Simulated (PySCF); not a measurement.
Unrelated species, one level of theory. Level of theory: PySCF, TDDFT wB97X-D/def2-SVPD, vertical, gas phase, core orbitals frozen in the response. Geometries: PBE0-D3(BJ)/def2-SVP; one conformer of each isolated species. Triplets are in the Tamm–Dancoff approximation. 'Strongest' means the level of largest summed f among the lowest 10 singlets; it needn't be the same kind of state in each. Relativistic effects are left out although some hold elements past zinc.

Question: Rank by computed HOMO–LUMO gap, lowest first.
A. `C#C/C=C/OC`
B. `C=CC(=C)C=O`
C. `Cc1ccoc1`
D. `C1=COC=CC1`
E. `O=[Se](=O)(F)F`

Answer: B (8.72 eV), A (9.53 eV), D (9.78 eV), C (10.45 eV), E (11.28 eV).

| SMILES | gap (eV) | LUMO (eV) | f (strongest) | strongest (eV) | f (S1) | S1 mainly |
| --- | --- | --- | --- | --- | --- | --- |
| C=CC(=C)C=O | 8.72 | -0.36 | 0.43 | 6.21 | 0.000 | H-1→L (86%) |
| C#C/C=C/OC | 9.53 | 1.38 | 0.36 | 5.56 | 0.360 | H→L (87%) |
| C1=COC=CC1 | 9.78 | 1.85 | 0.47 | 7.95 | 0.016 | H→L (99%) |
| Cc1ccoc1 | 10.45 | 2.12 | 0.53 | 8.10 | 0.150 | H→L (96%) |
| O=[Se](=O)(F)F | 11.28 | -1.45 | 0.06 | 8.89 | 0.004 | H→L (98%) |

H and L stand for HOMO and LUMO.

- `C=CC(=C)C=O`: Löwdin shares by element: HOMO carbon 85% or more; LUMO carbon 63% or more, oxygen 15% (atoms not listed hold the other 22%).
- `C#C/C=C/OC`: Löwdin shares by element: HOMO carbon 78% or more (atoms not listed hold the other 22%); LUMO carbon 77% or more (atoms not listed hold the other 23%).
- `C1=COC=CC1`: Löwdin shares by element: HOMO carbon 45% or more, oxygen 22% (atoms not listed hold the other 33%); LUMO carbon 72% or more (atoms not listed hold the other 28%).
- `Cc1ccoc1`: Löwdin shares by element: HOMO carbon 82% or more (atoms not listed hold the other 18%); LUMO carbon 54% or more, oxygen 19% (atoms not listed hold the other 26%).
- `O=[Se](=O)(F)F`: Löwdin shares by element: HOMO oxygen 90%, selenium 5%; LUMO oxygen 40%, selenium 28%, fluorine 16% or more (atoms not listed hold the other 16%).

Time and hardware: 5 timed runs behind this (TDDFT wB97X-D/def2-SVPD; inputs of 5 to 12 atoms) took 36 to 96 s of wall time each (median 58 s), on one thread (processor not recorded).
